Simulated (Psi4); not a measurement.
NO2, charge -1, singlet, at a GFN2-xTB geometry (a state made from the parent by changing its charge) (a gas-phase anion, which may not be bound at this level), atoms displaced at random by about 0.1 Å a coordinate. Base run: Psi4 1.11 with B3LYP/STO-3G.

The Psi4 input:
```
memory 2 GB

molecule {
-1 1
O     1.09123314   -0.17224967   -0.06173669
N     0.12895534    0.51895611   -0.00201579
O    -1.00853066   -0.18318780   -0.10949194
}

set {
  basis sto-3g
}

optimize('b3lyp')
print_variables()
```

Variants of this job, named by their change:

```json
[
 {"change": "base", "ΔE vs base (kcal/mol)": "0.000", "optimiser steps": "7", "core-seconds (rough)": "10"},
 {"change": "g_convergence = gau_tight", "ΔE vs base (kcal/mol)": "0.000", "optimiser steps": "8", "core-seconds (rough)": "10"},
 {"change": "intrafrag_hess = fischer", "ΔE vs base (kcal/mol)": "0.000", "optimiser steps": "7", "core-seconds (rough)": "10"},
 {"change": "hess_update = none", "ΔE vs base (kcal/mol)": "0.000", "optimiser steps": "15", "core-seconds (rough)": "20"},
 {"change": "intrafrag_hess = lindh", "ΔE vs base (kcal/mol)": "0.000", "optimiser steps": "7", "core-seconds (rough)": "10"},
 {"change": "g_convergence = nwchem_loose", "ΔE vs base (kcal/mol)": "0.001", "optimiser steps": "5", "core-seconds (rough)": "8"},
 {"change": "step_type = sd", "ΔE vs base (kcal/mol)": "0.000", "optimiser steps": "5", "core-seconds (rough)": "8"}
]
```

A gas-phase anion may not be bound at this level; its values then depend on the basis.
